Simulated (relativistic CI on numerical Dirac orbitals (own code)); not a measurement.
# Slater and spin-orbit integrals, Md⁹⁵⁺

Computed by Dirac-Coulomb-Breit CI, orbitals from a KLI potential per configuration, a model potential for QED, unscaled Slater integrals (own radial code, finite nucleus).

Slater integrals F^k, G^k are unscaled and averaged over j, outside the closed core 1s2; ζ comes from projecting the Hamiltonian with its Breit term on Σ l·s of the shell.

- 2s²2p²: F^2(2p,2p) = 2.0246e+06, ζ(2p) = 3.4889e+07 cm⁻¹; <r>(2p) = 0.04472, <r^2>(2p) = 0.002491 (bohr units).
- 2s2p³: F^2(2p,2p) = 2.024e+06, G^1(2s,2p) = 2.2877e+06, ζ(2p) = 3.4872e+07 cm⁻¹; <r>(2s) = 0.04736, <r^2>(2s) = 0.002725, <r>(2p) = 0.04474, <r^2>(2p) = 0.002493 (bohr units).
- 2p⁴: F^2(2p,2p) = 2.0225e+06, ζ(2p) = 3.4856e+07 cm⁻¹; <r>(2p) = 0.04477, <r^2>(2p) = 0.002496 (bohr units).

Averages of the first 10 configurations, taken without configuration mixing, which lowers the lowest level and can move excited configurations by several eV; other configurations of the list can lie among them:

```csv
Configuration,Parity,States,Average energy above the lowest level (eV)
2s²2p²,even,15,8593.7
2s2p³,odd,40,13437.1
2p⁴,even,15,18377.7
2s²2p3s,odd,12,27027.3
2s²2p3p,even,36,28465.3
2s²2p3d,odd,60,29466.6
2p³3s,odd,40,36731.5
2p³3p,even,120,38146.1
2p³3d,odd,200,39149.7
2s2p²3s,even,60,31830.6
```

The calculation behind this took 1.4 s of wall time on one thread (processor not recorded).
